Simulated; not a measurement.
The same path of C2H8OSi2 (13 atoms, charge 0, multiplicity 1) was run twice with different band settings. Lost on the way: C4–H13. Made: O5–H13.

The calculation used an electronic-structure code, RKS PBE-D4/def2-SVP.

Relaxed end points:

```xyz
13
Properties=species:S:1:pos:R:3
C -1.690 0.186 0.731
Si 0.174 0.375 0.498
Si 1.193 -1.608 -0.269
C 0.434 1.692 -0.914
O -0.454 1.934 -1.713
H -2.157 0.167 -0.275
H -1.962 -0.740 1.274
H -2.102 1.054 1.283
H 0.897 0.836 1.741
H 2.649 -1.372 -0.572
H 0.508 -2.070 -1.528
H 1.088 -2.700 0.764
H 1.444 2.211 -1.005
```

```xyz
13
Properties=species:S:1:pos:R:3
C -1.732 0.130 0.893
Si 0.136 0.390 0.629
Si 1.193 -1.531 -0.280
C 0.943 1.525 -0.666
O 0.125 1.981 -1.598
H -2.234 -0.094 -0.070
H -1.922 -0.713 1.589
H -2.196 1.042 1.321
H 0.834 0.697 1.929
H 2.664 -1.587 0.027
H 1.005 -1.563 -1.775
H 0.538 -2.768 0.287
H 0.665 2.457 -2.271
```

Common settings: movable images 7; climbing image yes; spring 5.0 eV/Å²; optimiser quadratic models (default); force threshold 0.05 eV/Å; iteration limit 60; end points relaxed.

| run | start path |
| --- | --- |
| 1 | through a guess of the saddle point |
| 2 | straight line |

**Question.** What does each run give, and how far can it be trusted?

**Answer.** Run 1: converged after 22 iterations, highest image 3.485 eV above the first end. Neighbouring images differ by up to 1.9 eV, so the band resolves the path poorly. A vibrational analysis at the climbing image gives one clearly imaginary mode, 1802i cm⁻¹: a first-order saddle point.
Run 2: converged after 25 iterations, highest image 3.485 eV above the first end. Neighbouring images differ by up to 1.6 eV, so the band resolves the path poorly. Another band between the same ends (7 images) ends at a top of the same energy, where a vibrational analysis finds 1 clearly imaginary mode.
The orbitals stay closed-shell, which can raise the energy where a bond breaks towards radicals; this wasn't checked here.

Wall time of the runs: PBE-D4/def2-SVP relaxation (2 runs, 13 atoms), 24 to 39 s each; PBE-D4/def2-SVP vibrational analysis, 84 s; PBE-D4/def2-SVP path search (2 runs, 13 atoms), 4.5 to 4.6 min each. They ran on 2 threads of Intel Xeon Platinum 8375C (Ice Lake). Launch command: `dft run input.yaml --threads 2 --pin off --max-ram 3072MiB --backend cpu --events-out ev --progress --plain --runs-dir out`. This isn't a like-for-like benchmark. The hosts were shared, so the times are rough. The program was a development build.
